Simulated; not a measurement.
The geometry has C3v symmetry (within 0.05 Å) and had no frequency check at the DFT level, so a distortion to lower symmetry isn't ruled out.

B22N22H42 nanodot (charge 0, multiplicity 1)

Level of theory: PBE-D3(BJ)/def2-SVP.

The HOMO is -4.65 eV and the dipole moment comes out as 24.16 D. The LUMO is -1.63 eV and the HOMO–LUMO gap comes out as 3.02 eV. The vertical ionisation energy (Delta-SCF) is 6.54 eV and the total energy is -1774.9920 Ha.

Bonds (Å): B1–N2 1.669, B1–N3 1.562, B1–N4 1.562, B1–N6 1.562, N2–B5 1.556, N2–B7 1.556, N2–B8 1.556, N3–B9 1.555, N3–B13 1.555, N3–B22 1.607, N4–B10 1.555, N4–B14 1.555, N4–B23 1.607, B5–N11 1.551, B5–N12 1.551, B5–N29 1.614, N6–B17 1.555, N6–B18 1.555, N6–B24 1.607, B7–N15 1.551, B7–N19 1.551, B7–N30 1.614, B8–N16 1.551, B8–N20 1.551, B8–N31 1.614, B9–N11 1.644, B9–N21 1.554, B9–H45 1.223, B10–N12 1.644, B10–N21 1.554, B10–H46 1.223, N11–B25 1.555, N11–H47 1.029, N12–B26 1.555, N12–H48 1.029, B13–N15 1.644, B13–N27 1.554, B13–H49 1.223, B14–N16 1.644, B14–N28 1.554, B14–H50 1.223, N15–B25 1.555, N15–H51 1.029, N16–B26 1.555, N16–H52 1.029, B17–N19 1.644, B17–N27 1.554, B17–H53 1.223, B18–N20 1.644, B18–N28 1.554, B18–H54 1.223, N19–B32 1.555, N19–H55 1.029, N20–B32 1.555, N20–H56 1.029, N21–B39 1.612, N21–H57 1.028, B22–N33 1.570, B22–N34 1.570, B22–H58 1.225, B23–N33 1.570, B23–N35 1.570, B23–H59 1.225, B24–N34 1.570, B24–N35 1.570, B24–H60 1.225, B25–N42 1.614, B25–H61 1.222, B26–N43 1.613, B26–H62 1.222, N27–B40 1.612, N27–H63 1.028, N28–B41 1.612, N28–H64 1.027, N29–B36 1.570, N29–B37 1.570, N29–H65 1.030, N30–B36 1.570, N30–B38 1.570, N30–H66 1.030, N31–B37 1.570, N31–B38 1.570, N31–H67 1.030, B32–N44 1.614, B32–H68 1.222, N33–B39 1.580, N33–H69 1.028, N34–B40 1.580, N34–H70 1.028, N35–B41 1.580, N35–H71 1.028, B36–N42 1.580, B36–H72 1.227, B37–N43 1.580, B37–H73 1.227, B38–N44 1.580, B38–H74 1.227, B39–H75 1.232, B39–H76 1.232, B40–H77 1.232, B40–H78 1.232, B41–H79 1.232, B41–H80 1.232, N42–H81 1.030, N42–H82 1.030, N43–H83 1.030, N43–H84 1.030, N44–H85 1.030, N44–H86 1.030. Angles (°): N2–B1–N3 107.6, N2–B1–N4 107.6, N2–B1–N6 107.6, N3–B1–N4 111.3, N3–B1–N6 111.3, N4–B1–N6 111.3, B1–N2–B5 108.6, B1–N2–B7 108.7, B1–N2–B8 108.7, B5–N2–B7 110.3, B5–N2–B8 110.3, B7–N2–B8 110.3, B1–N3–B9 111.5, B1–N3–B13 111.4, B1–N3–B22 108.4, B9–N3–B13 110.1, B9–N3–B22 107.6, B13–N3–B22 107.6, B1–N4–B10 111.5, B1–N4–B14 111.5, B1–N4–B23 108.4, B10–N4–B14 110.1, B10–N4–B23 107.6, B14–N4–B23 107.6, N2–B5–N11 108.9, N2–B5–N12 108.9, N2–B5–N29 107.6, N11–B5–N12 111.6, N11–B5–N29 109.9, N12–B5–N29 109.8, B1–N6–B17 111.5, B1–N6–B18 111.5, B1–N6–B24 108.4, B17–N6–B18 110.1, B17–N6–B24 107.6, B18–N6–B24 107.6, N2–B7–N15 108.9, N2–B7–N19 108.9, N2–B7–N30 107.6, N15–B7–N19 111.6, N15–B7–N30 109.9, N19–B7–N30 109.9, N2–B8–N16 108.9, N2–B8–N20 108.9, N2–B8–N31 107.6, N16–B8–N20 111.6, N16–B8–N31 109.9, N20–B8–N31 109.9, N3–B9–N11 106.5, N3–B9–N21 109.1, N3–B9–H45 113.9, N11–B9–N21 108.1, N11–B9–H45 106.5, N21–B9–H45 112.4, N4–B10–N12 106.5, N4–B10–N21 109.1, N4–B10–H46 113.9, N12–B10–N21 108.1, N12–B10–H46 106.5, N21–B10–H46 112.4, B5–N11–B9 110.7, B5–N11–B25 113.1, B5–N11–H47 111.9, B9–N11–B25 108.5, B9–N11–H47 103.5, B25–N11–H47 108.6, B5–N12–B10 110.7, B5–N12–B26 113.1, B5–N12–H48 111.9, B10–N12–B26 108.5, B10–N12–H48 103.6, B26–N12–H48 108.6, N3–B13–N15 106.5, N3–B13–N27 109.1, N3–B13–H49 113.9, N15–B13–N27 108.1, N15–B13–H49 106.5, N27–B13–H49 112.4, N4–B14–N16 106.5, N4–B14–N28 109.1, N4–B14–H50 113.9, N16–B14–N28 108.1, N16–B14–H50 106.5, N28–B14–H50 112.4, B7–N15–B13 110.7, B7–N15–B25 113.1, B7–N15–H51 111.9, B13–N15–B25 108.5, B13–N15–H51 103.5, B25–N15–H51 108.6, B8–N16–B14 110.7, B8–N16–B26 113.1, B8–N16–H52 111.9, B14–N16–B26 108.5, B14–N16–H52 103.5, B26–N16–H52 108.6, N6–B17–N19 106.5, N6–B17–N27 109.1, N6–B17–H53 114.0, N19–B17–N27 108.1, N19–B17–H53 106.5, N27–B17–H53 112.4, N6–B18–N20 106.5, N6–B18–N28 109.1, N6–B18–H54 113.9, N20–B18–N28 108.1, N20–B18–H54 106.5, N28–B18–H54 112.4, B7–N19–B17 110.7, B7–N19–B32 113.1, B7–N19–H55 111.9, B17–N19–B32 108.5, B17–N19–H55 103.5, B32–N19–H55 108.6, B8–N20–B18 110.7, B8–N20–B32 113.1, B8–N20–H56 111.9, B18–N20–B32 108.5, B18–N20–H56 103.6, B32–N20–H56 108.6, B9–N21–B10 113.7, B9–N21–B39 109.3, B9–N21–H57 110.6, B10–N21–B39 109.3, B10–N21–H57 110.6, B39–N21–H57 102.6, N3–B22–N33 106.6, N3–B22–N34 106.6, N3–B22–H58 110.7, N33–B22–N34 110.7, N33–B22–H58 111.1, N34–B22–H58 111.1, N4–B23–N33 106.6, N4–B23–N35 106.6, N4–B23–H59 110.7, N33–B23–N35 110.7, N33–B23–H59 111.1, N35–B23–H59 111.1, N6–B24–N34 106.6, N6–B24–N35 106.6, N6–B24–H60 110.7, N34–B24–N35 110.7, N34–B24–H60 111.1, N35–B24–H60 111.1, N11–B25–N15 106.4, N11–B25–N42 107.4, N11–B25–H61 113.6, N15–B25–N42 107.4, N15–B25–H61 113.6, N42–B25–H61 108.1, N12–B26–N16 106.4, N12–B26–N43 107.4, N12–B26–H62 113.6, N16–B26–N43 107.4, N16–B26–H62 113.6, N43–B26–H62 108.2, B13–N27–B17 113.7, B13–N27–B40 109.3, B13–N27–H63 110.6, B17–N27–B40 109.3, B17–N27–H63 110.6, B40–N27–H63 102.6, B14–N28–B18 113.7, B14–N28–B41 109.3, B14–N28–H64 110.6, B18–N28–B41 109.3, B18–N28–H64 110.6, B41–N28–H64 102.6, B5–N29–B36 111.8, B5–N29–B37 111.8, B5–N29–H65 109.6, B36–N29–B37 109.3, B36–N29–H65 107.0, B37–N29–H65 107.0, B7–N30–B36 111.9, B7–N30–B38 111.8, B7–N30–H66 109.6, B36–N30–B38 109.3, B36–N30–H66 107.0, B38–N30–H66 107.0, B8–N31–B37 111.8, B8–N31–B38 111.8, B8–N31–H67 109.6, B37–N31–B38 109.3, B37–N31–H67 107.0, B38–N31–H67 107.0, N19–B32–N20 106.4, N19–B32–N44 107.4, N19–B32–H68 113.6, N20–B32–N44 107.4, N20–B32–H68 113.6, N44–B32–H68 108.2, B22–N33–B23 113.0, B22–N33–B39 111.3, B22–N33–H69 108.2, B23–N33–B39 111.3, B23–N33–H69 108.2, B39–N33–H69 104.4, B22–N34–B24 113.0, B22–N34–B40 111.3, B22–N34–H70 108.2, B24–N34–B40 111.3, B24–N34–H70 108.2, B40–N34–H70 104.4, B23–N35–B24 113.0, B23–N35–B41 111.3, B23–N35–H71 108.2, B24–N35–B41 111.3, B24–N35–H71 108.2, B41–N35–H71 104.4, N29–B36–N30 105.7, N29–B36–N42 107.9, N29–B36–H72 112.3, N30–B36–N42 107.9, N30–B36–H72 112.3, N42–B36–H72 110.4, N29–B37–N31 105.7, N29–B37–N43 107.9, N29–B37–H73 112.3, N31–B37–N43 107.9, N31–B37–H73 112.3, N43–B37–H73 110.4, N30–B38–N31 105.7, N30–B38–N44 107.9, N30–B38–H74 112.3, N31–B38–N44 107.9, N31–B38–H74 112.3, N44–B38–H74 110.4, N21–B39–N33 104.0, N21–B39–H75 108.8, N21–B39–H76 108.8, N33–B39–H75 111.1, N33–B39–H76 111.0, H75–B39–H76 112.6, N27–B40–N34 104.0, N27–B40–H77 108.8, N27–B40–H78 108.8, N34–B40–H77 111.1, N34–B40–H78 111.0, H77–B40–H78 112.6, N28–B41–N35 104.0, N28–B41–H79 108.8, N28–B41–H80 108.8, N35–B41–H79 111.1, N35–B41–H80 111.0, H79–B41–H80 112.6, B25–N42–B36 114.0, B25–N42–H81 109.3, B25–N42–H82 109.3, B36–N42–H81 110.4, B36–N42–H82 110.3, H81–N42–H82 103.0, B26–N43–B37 114.0, B26–N43–H83 109.3, B26–N43–H84 109.3, B37–N43–H83 110.3, B37–N43–H84 110.3, H83–N43–H84 103.0, B32–N44–B38 114.0, B32–N44–H85 109.3, B32–N44–H86 109.3, B38–N44–H85 110.3, B38–N44–H86 110.4, H85–N44–H86 103.0.
